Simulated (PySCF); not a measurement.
Sc2(mu-Cl)2(Cl)4 (Cl6Sc2), SMILES [Cl][Sc]([Cl])[Cl].[Cl][Sc]([Cl])[Cl] (of the two monomers; the molecule is their bridged dimer), neutral, multiplicity 1. Atoms are numbered in the order given.

```xyz
8

Sc     0.0000     0.0000     1.7867
Sc     0.0000     0.0000    -1.7867
Cl    -1.7292     0.0000     0.0000
Cl     0.0000     1.9152     2.9796
Cl     0.0000    -1.9152     2.9796
Cl     1.7292     0.0000     0.0000
Cl     0.0000     1.9152    -2.9796
Cl     0.0000    -1.9152    -2.9796
```

The structure is a stationary point at B3LYP-D3(BJ)/def2-SVP.

Calculation: PBE/def2-SVP (PySCF).

ESP charges are fitted to the potential on shells at 1.4 to 2.0 van der Waals radii. Atomic charges (e):

```json
[
 {"atom": "Sc1", "IAO": "0.99", "Mulliken": "0.59", "ESP fit": "0.52", "Löwdin": "-0.43", "meta-Löwdin": "0.97"},
 {"atom": "Sc2", "IAO": "0.99", "Mulliken": "0.59", "ESP fit": "0.52", "Löwdin": "-0.43", "meta-Löwdin": "0.97"},
 {"atom": "Cl3", "IAO": "-0.35", "Mulliken": "-0.20", "ESP fit": "-0.12", "Löwdin": "0.22", "meta-Löwdin": "-0.34"},
 {"atom": "Cl4", "IAO": "-0.32", "Mulliken": "-0.20", "ESP fit": "-0.20", "Löwdin": "0.10", "meta-Löwdin": "-0.31"},
 {"atom": "Cl5", "IAO": "-0.32", "Mulliken": "-0.20", "ESP fit": "-0.20", "Löwdin": "0.10", "meta-Löwdin": "-0.31"},
 {"atom": "Cl6", "IAO": "-0.35", "Mulliken": "-0.20", "ESP fit": "-0.12", "Löwdin": "0.22", "meta-Löwdin": "-0.34"},
 {"atom": "Cl7", "IAO": "-0.32", "Mulliken": "-0.20", "ESP fit": "-0.20", "Löwdin": "0.10", "meta-Löwdin": "-0.31"},
 {"atom": "Cl8", "IAO": "-0.32", "Mulliken": "-0.20", "ESP fit": "-0.20", "Löwdin": "0.10", "meta-Löwdin": "-0.31"}
]
```
